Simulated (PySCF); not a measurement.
C7H9N.
SMILES with atom numbers: `[CH2:1]=[N:2][C:3]1=[CH:4][CH2:5][CH:6]=[CH:7][CH2:8]1` (hydrogens: H9, H10 on C1; H11 on C4; H12, H13 on C5; H14 on C6; H15 on C7; H16, H17 on C8)

Computed geometry: GFN2-xTB, gas phase.

**Question.** What internal coordinates does the optimisation give?

**Answer.** 
| bond | length (pm) | order |
| --- | --- | --- |
| C1=N2 | 125.5 | double |
| N2–C3 | 138.5 | single |
| C3=C4 | 133.3 | double |
| C4–C5 | 149.4 | single |
| C5–C6 | 149.6 | single |
| C6=C7 | 132.1 | double |
| C7–C8 | 149.5 | single |
| C3–C8 | 150.3 | single |
| C1–H9 | 108.1 | single |
| C1–H10 | 109.4 | single |
| C4–H11 | 108.2 | single |
| C5–H12, C5–H13 | 109.8 | single |
| C6–H14 | 108.1 | single |
| C7–H15 | 108.2 | single |
| C8–H16, C8–H17 | 109.6 | single |

Bonds in one row agree within 1 pm and their mean is given. Orders are formal, as drawn. A selection of angles:
| angle | degrees |
| --- | --- |
| N2–C1–H9 | 118.3 |
| N2–C1–H10 | 124.5 |
| H9–C1–H10 | 117.1 |
| C1–N2–C3 | 123.3 |
| N2–C3–C4 | 123.2 |
| N2–C3–C8 | 113.5 |
| C4–C3–C8 | 123.0 |
| C3–C4–C5 | 123.6 |
| C3–C4–H11 | 119.9 |
| C5–C4–H11 | 116.4 |
| C4–C5–C6 | 112.5 |
| C4–C5–H12 | 109.3 |
| C6–C5–H12 | 109.7 |
| H12–C5–H13 | 106.1 |
| C5–C6–C7 | 123.6 |
| C5–C6–H14 | 115.8 |
| C7–C6–H14 | 120.6 |
| C6–C7–C8 | 123.8 |
| C6–C7–H15 | 120.6 |
| C8–C7–H15 | 115.6 |
| C7–C8–H16 | 110.0 |
| C3–C8–C7 | 112.4 |
| C3–C8–H16 | 109.3 |
| H16–C8–H17 | 106.3 |

Torsions: C1–N2–C3–C4 -47° (synclinal); N2–C3–C4–C5 -174° (antiperiplanar); C3–C4–C5–C6 -9° (synperiplanar); C4–C5–C6–C7 9° (synperiplanar); C5–C6–C7–C8 0° (synperiplanar); C6–C7–C8–C3 -9° (synperiplanar); N2–C3–C8–C7 -177° (antiperiplanar). The mirror-image conformer, all signs reversed, is as good.

The 6 C–C bonds span 1.321 Å (C6=C7, drawn double) to 1.503 Å (C3–C8, drawn single), a spread of 0.182 Å. N2 (imine nitrogen) is bent (angle 123.3°). The 6-membered ring C3–C4–C5–C6–C7–C8 has internal angles of 112.4° to 123.8°; it is slightly puckered (a soft mode that the optimisation may not have finished), 0.05 Å rms from its mean plane, widest ring torsion 9°. Of the pairs four or more bonds apart, C1···H11 is among the closest relative to their van der Waals radii: 2.79 Å, 96 % of the sum of Bondi's values. The C–N distances run from 1.255 Å (C1=N2, drawn double) to 1.385 Å (N2–C3, drawn single), a spread of 0.130 Å.

Point group: C1 (no symmetry element, even within 0.4 Å). No GFN2-xTB frequencies stand behind this structure, so it isn't proved a minimum. The numbers are those of one conformer.

Timing: the PBE0/pcSseg-1 NMR shielding run behind this (17 atoms in its input) needed 29 s of wall time on one thread of Arm Neoverse V2, with a peak memory of 0.83 GiB. The host was shared with other jobs.
